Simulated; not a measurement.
Fm III, 98 electrons, occupied as [Hg] 5f13 6p5 (not the ground configuration). All-electron calculation, scalar-relativistic Kohn-Sham, PBE, spin-unpolarised, spherical densities, finite nucleus; Fermi nuclear charge, rms radius 5.89 fm (estimated from 0.836 A^(1/3) + 0.57 fm). Program: a radial shooting solver on a logarithmic mesh with Libxc functionals.

Local quantities along the radius. ELF = 1/(1 + alpha^2) is the electron localisation function; alpha = (tau - tau_W)/tau_unif compares the Pauli kinetic energy density with that of the uniform gas. tau is taken from the large components.

```
   r/bohr * ELF (the largest magnitude, 0.999, reaches the edge; | marks zero)
 0.001289 |                                                      *
 0.001761 |                                                      *
 0.002425 |                                                      *
 0.003313 |                                                      *
 0.004563 |                                                     *
 0.006234 |                                                    *
 0.008516 |                                               *
  0.01173 |                              *
  0.01602 |                  *
  0.02189 |                       *
  0.03014 |                                      *
  0.04118 |                                       *
  0.05626 |                       *
  0.07748 |                      *
   0.1058 |                                     *
   0.1458 |                          *
   0.1991 |                    *
    0.272 |                                      *
   0.3746 |                         *
   0.5118 |                    *
   0.6992 |                                  *
   0.9629 |                         *
    1.315 |                         *
    1.797 |                      *
    2.475 |       *
    3.381 |*
    4.656 *
    6.361 *
```

On this mesh the ELF has minima near r = 0.016, 0.066, 0.17, 0.44 bohr, which separate the shells, and maxima near 0.035 (0.75), 0.11 (0.69), 0.27 (0.71), 0.70 (0.64), 1.5 (0.48).

Self-consistent cycle (total energy in hartree, residual of the potential): 1: -34666.25182, 2e+01; 2: -34689.84246, 1e+01; 3: -34691.83236, 2e+00; 4: -34690.51857, 2e+00; 5: -34691.20567, 5e-01; 6: -34691.27540, 1e-01; 7: -34691.28000, 9e-03; 8: -34691.28014, 1e-02; 9: -34691.28022, 1e-03; 10: -34691.28023, 9e-04; 11: -34691.28023, 1e-04; 12: -34691.28022, 9e-06; 13: -34691.28022, 1e-07; 14: -34691.28022, 4e-08; 15: -34691.28022, 1e-08.

Cost: the run behind this took 0.25 s of wall time on one thread (processor not recorded).
